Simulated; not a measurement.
Compare A (`CB(C)CO`) with its isomer B (`BOC(C)C`).

Computed with an electronic-structure code on PBE0-D4/def2-TZVP structures; ΔE is electronic, products minus reactants. CCSD(T)/CBS is the MP2 limit (def2-TZVPP, def2-QZVPP) plus CCSD(T) − MP2 in def2-TZVPP, frozen cores. DFT in def2-TZVPP. B3LYP here is the variant with VWN-RPA as its local correlation; programs differ in this. Each species was taken in one conformer, which may not be the lowest.

(1) Which isomer does CCSD(T)/CBS put lower? Give the gap. (Best estimate.)

(2) Give E(B) − E(A) in kJ/mol with B2PLYP, ωB97M-V, r2SCAN-D4, CCSD(T)/def2-TZVPP, PBE0-D4, PBE-D4, B3LYP. (Estimate.)

Largest T1 diagnostic: 0.012.

Results:

(1) The calculation gave: B, by 77.9 kJ/mol.

(2) The program gave: B2PLYP -80.3, ωB97M-V -72.4, r2SCAN-D4 -67.5, CCSD(T)/def2-TZVPP -81.6, PBE0-D4 -65.4, PBE-D4 -64.1, B3LYP -75.9. None reverses the order clearly.

In def2-TZVPP, CCSD(T) changes the Hartree–Fock value by +9.1 kJ/mol (the triples alone add −0.8 kJ/mol) and MP2 changes it by +8.6 kJ/mol.

Wall-clock times of runs on species here (14 atoms): PBE-D4/def2-TZVPP single point (2 runs), 2.3 to 4.4 s each; CCSD(T)/def2-TZVPP single point (2 runs), 3.6 to 6.5 min each. They ran on 4 threads of Arm Neoverse N1 (where recorded). Some hosts were shared, so the times are rough. The program was a development build.
